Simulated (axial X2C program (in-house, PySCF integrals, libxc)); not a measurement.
**Spin–orbit effects down a group: molecules with Li (ions), CCSD**

Computed with an axial X2C code built on PySCF integrals, spin-free (one-electron X2C) or two-component (2c: spin–orbit coupling with atomic mean-field Coulomb and Gaunt terms, which also bring small scalar terms), in Dyall basis sets with cores contracted in-house; open shells are unrestricted.

Basis sets: At dyall-cv3z, Br dyall-cv3z, I dyall-cv3z, Li dyall-cv3z. Frozen shells (counts by l): LiBr⁺ Br 3s2p1d, Li 1s, 7 electrons correlated; LiI⁺ I 4s3p2d, Li 1s, 7 electrons correlated; LiAt⁺ At 5s4p3d1f, Li 1s, 7 electrons correlated. Coupled cluster in natural virtuals with an MP2 remainder. Where the outer core of a metal is frozen, bonds come out longer and ionisation energies lower.

```tsv
molecule	spin-free state	Re (Å)	ωe (cm⁻¹)	De (eV)	2c state	Re 2c (Å)	ωe 2c (cm⁻¹)	De 2c (eV)
LiBr⁺	M_S = 1/2, Λ = 1	2.555	289.2	0.55	Ω = 3/2	2.556	289.4	0.56
LiI⁺	M_S = 1/2, Λ = 1	2.758	283.0	0.66	Ω = 3/2	2.761	282.8	0.67
LiAt⁺	M_S = 1/2, Λ = 1	2.838	277.7	0.70	Ω = 3/2	2.861	272.7	0.74
```

**Question.** Work out the shifts from the spin-free to the two-component result.

**Answer.** 

```json
{"molecule": "LiBr⁺", "2c state": "Ω = 3/2", "ΔRe (Å)": "0.001", "Δωe (cm⁻¹)": "noise", "ΔDe (eV)": "0.01"}
{"molecule": "LiI⁺", "2c state": "Ω = 3/2", "ΔRe (Å)": "0.003", "Δωe (cm⁻¹)": "-0.2", "ΔDe (eV)": "0.01"}
{"molecule": "LiAt⁺", "2c state": "Ω = 3/2", "ΔRe (Å)": "0.023", "Δωe (cm⁻¹)": "-5.0", "ΔDe (eV)": "0.04"}
```

Shifts of one unit in the last digit are rounding. Where the truncated virtual spaces of the two runs make Δωe unreliable it is marked noise.

Fragments in 2c: Br + Li+, I + Li+, At + Li+. Each entry is the lowest single determinant of a limited PBE0 search at one distance. De goes to single-determinant-based atoms at the same level (for ions the charge split of lowest energy) and is withheld (n/a) where an atom does not fit its ground term or J level. Main or longest-lived isotopes.

Time and hardware: 6 timed runs behind this (inputs of 2 atoms) took 3.2 to 11 s of wall time each (median 4.2 s), on one thread of various AMD EPYC and Arm Neoverse processors. The hosts were shared with other jobs, which can slow a run.
